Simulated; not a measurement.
## A barrier at the coupled-cluster level

Start structure (C2H8GaN, closed shell), relaxed at PBE0-D4/def2-TZVP:

Ga1  (-0.610, -0.638, 0.964)
N2  (1.126, -0.520, 0.424)
C3  (1.658, 0.241, -0.679)
H4  (-0.858, -1.561, 2.204)
C5  (-1.940, 0.383, -0.058)
H6  (1.832, -1.034, 0.926)
H7  (0.852, 0.779, -1.184)
H8  (2.141, -0.393, -1.434)
H9  (2.393, 0.990, -0.359)
H10  (-2.918, 0.364, 0.424)
H11  (-1.629, 1.425, -0.168)
H12  (-2.048, -0.034, -1.063)
(Å)

The step: C₂H₈GaN ([CH3][NH][GaH][CH3]) → CH₃Ga ([CH3][Ga]) + CH₅N ([CH3][NH2]); bonds formed: N2–H4; bonds broken: Ga1–N2, Ga1–H4. Basis: def2-TZVPP and def2-QZVPP; cores frozen in the correlated methods. Filled d shells of the heavier atoms are correlated. The def2 sets are not built for correlating such inner shells, so the correlated values are less sure here. Extrapolation: Hartree–Fock as exp(−7.88 √X), correlation as X^−2.97. Energies below are by CCSD(T) at an estimated basis limit (MP2 extrapolated from triple and quadruple zeta, plus CCSD(T) − MP2 in triple zeta).

(1) What are the electronic barrier and the energy of the step, from the start structure to the end structure? (To be estimated.)

No T1 diagnostic of these runs exceeds 0.016. The restricted Hartree–Fock reference is unstable towards an unrestricted one at one or more of these structures.

Answers

(1) Computed: Barrier 60.41 kcal/mol; step energy 16.65 kcal/mol (uphill); reverse barrier, their difference, 43.75 kcal/mol. Barrier and step energy count from the start structure, the reverse barrier from the end structure.

The saddle point: One imaginary mode of 1367i cm⁻¹.
| pair | start (Å) | saddle (Å) | end (Å) |
| --- | --- | --- | --- |
| N2–H4 | 2.86 | 1.52 | 1.01 |
| Ga1–N2 | 1.82 | 2.01 | 2.41 |
| Ga1–H4 | 1.57 | 1.67 | 2.89 |

Zero-point energy (harmonic, PBE0-D4): ZPE is 60.57 kcal/mol at the start and 59.03 kcal/mol at the saddle, so the barrier goes from 60.41 to 58.87 kcal/mol.

Labels in which every atom is bracketed show which atoms are joined, not bond orders.

For scale, one of the runs: CCSD(T)/def2-TZVPP, 253 basis functions, launched by `dft run in.yaml --threads 8 --pin off --events-out ev --progress --plain --max-ram 19148MiB`. Hardware: 8 CPU threads of an Arm Neoverse V1, shared host. Wall time 110 s; peak host memory 5.7 GiB.
